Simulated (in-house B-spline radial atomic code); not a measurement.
## One electron outside the [Rn] 5f14 core: Lr²⁺

Computed with an all-electron radial atomic-structure program (B-spline basis), no-pair Dirac-Coulomb Hamiltonian, finite nucleus. Rungs: frozen-core Dirac-Hartree-Fock (DHF); Brueckner orbitals from the second-order correlation potential; the same with the Coulomb interaction screened by the core and the hole-particle interaction summed; Breit and QED terms from differences of relaxed Dirac-Fock atoms, where computed. Partial waves beyond l = 6 are extrapolated. The tables show a selection of states; those near core-excited levels, with erratic corrections or far from their DHF start are never shown.

The lowest nd levels tend to come out too strongly bound in this method, by some 0.05 to 0.2 eV for each d electron where measurements exist, which shifts their lines and rates.

Removal energies (cm⁻¹):

```
state     DHF  second order  screened  Breit + QED   final
7s1/2  165843        179554    175025         -419  174606
6d3/2  146491        160408    157984         12.7  157996
6d5/2  142555             ?         ?            ?       ?
7p1/2  127675        137540    134377         -250  134127
7p3/2  113405        119681    117728        -95.2  117632
8s1/2   81114             ?         ?            ?       ?
```

Q: What does correlation do to 6d5/2?

A: It adds 10380 cm⁻¹ to the removal energy in second order and 9519 cm⁻¹ with screening; Breit and QED add 51.3 cm⁻¹, for a final 152126 cm⁻¹.

Q: What does correlation do to 8s1/2?

A: It adds 3650 cm⁻¹ to the removal energy in second order and 2453 cm⁻¹ with screening; Breit and QED add -134 cm⁻¹, for a final 83434 cm⁻¹.

Q: How does the lowest state compare with the NIST ionisation energy?

A: 7s1/2 is bound by 21.648 eV, without recoil; NIST lists 21.8 ± 0.04 eV (tabulated theory), a difference of -0.15 eV.

Electric-dipole lines from 7s1/2 (reduced matrix elements in atomic units, length form, static core polarisation, sign of DHF taken positive):

| upper | DHF | + core polarisation | + Brueckner | λ (nm) | A (s⁻¹) |
| --- | --- | --- | --- | --- | --- |
| 7p1/2 | 2.668 | 2.267 | 2.168 | 247.04 | 3.16e+08 |
| 7p3/2 | 3.599 | 3.143 | 3 | 175.52 | 8.43e+08 |

Magnetic hyperfine constants per unit nuclear g factor (MHz, nucleus as a uniformly magnetised ball; they apply to isotopes with nuclear spin):

```tsv
state	DHF	+ core polarisation	+ Brueckner
7s1/2	57340	64370	69990
7p1/2	12520	14250	17110
7p3/2	568	776.3	912.9
8s1/2	17880	19990	20550
```

Q: What is the static scalar polarisability of 7s1/2?

A: 25.73 bohr³: 6 from the core and 19.73 from the valence electron, Pauli blocking included.

Cost: the calculation behind this took 6.4 min of wall time on one thread (processor not recorded).
